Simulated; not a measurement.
Reaction (formal exchange of groups at a C–C bond): `C=CC(=O)OCCCC` + CH₄ → `C=CC(=O)OCC` + `CCC`

Gas-phase electronic energies from the program, PBE0-D4/def2-TZVP geometries. CCSD(T)/CBS adds triple-zeta CCSD(T) − MP2 to the extrapolated MP2 energy (def2 sets, frozen cores). This one scheme is used for every species. DFT in def2-TZVPP. One conformer a species, not always the lowest.

```csv
level,ΔE (kcal/mol),difference from CCSD(T)/CBS
r2SCAN-D4,1.6,-0.2
PBE0-D4,1.4,-0.4
ωB97X-V,1.6,-0.2
ωB97M-V,1.8,0.0
B2PLYP,0.8,-1.0
PBE,0.3,-1.5
r2SCAN,1.1,-0.7
PBE0,0.3,-1.5
MP2/def2-TZVPP,2.3,0.5
CCSD(T)/def2-TZVPP,1.9,0.1
HF/def2-QZVPP,-0.8,-2.6
MP2/def2-QZVPP,2.2,0.4
SCS-MP2/def2-QZVPP,1.5,-0.3
HF/CBS(def2),-0.8,-2.6
MP2/CBS(def2),2.2,0.4
CCSD/CBS(def2),1.4,-0.4
CCSD(T)/CBS,1.8,0
```

Largest T1 diagnostic among the species: 0.014.

In def2-TZVPP, CCSD(T) changes the Hartree–Fock value by +2.6 kcal/mol (the triples alone add +0.4 kcal/mol) and MP2 changes it by +3.0 kcal/mol. The D4 term adds +1.8 kcal/mol with B3LYP and +1.1 kcal/mol with PBE0; it sums over pairs of atoms, weighted by their polarisabilities, and B3LYP, whose exchange is more repulsive, gets the larger term.

B3LYP here is the variant with VWN-RPA as its local correlation; programs differ in this.

CCSD(T)/CBS has its own doubt, a few kJ/mol and more with outer-core shells, so smaller differences from it don't rank the levels.

Wall times of runs on species here (5 to 21 atoms): PBE0-D4/def2-TZVPP single point (4 runs), 0.25 to 4.8 s each on 2 to 5 threads, plus one NVIDIA H100 GPU for 2 of the runs; PBE0-D4/def2-TZVP vibrational analysis (2 runs), 1.7 s to 1.7 min each on 2 threads. The processor was AMD EPYC 7R13 (where recorded). Some hosts and some GPUs were shared, and the program was a development build.
